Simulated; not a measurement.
The numbers below are computed, except where a source is named.
Q: Coulomb parameter of the 6d shell of the hassium ion Hs3+ in the model configuration [Rn] 5f14 6d3 7s1 7p1, as a second difference U = [E(n + 0.5) + E(n - 0.5) - 2 E(n)] / (0.5)^2 with all orbitals relaxed. "Bare": the charge of the atom changes with n. "Screened": the 7p shell takes up the change at fixed total charge, which measures U(6d,6d) + U(7p,7p) - 2 U(6d,7p). Level of theory: scalar-relativistic Kohn-Sham, PBE, spin-unpolarised, spherical densities, finite nucleus; Fermi nuclear charge, rms radius 5.97 fm (estimated from 0.836 A^(1/3) + 0.57 fm) (a radial shooting solver on a logarithmic mesh with Libxc functionals). Estimate both.

A: U(bare) = 11.541 eV, U(screened by 7p) = 1.487 eV, against the Slater integral F0(6d,6d) = 13.907 eV with frozen orbitals.

Run times: 5 timed runs behind this took 0.21 s of wall time each, on one thread (processor not recorded).
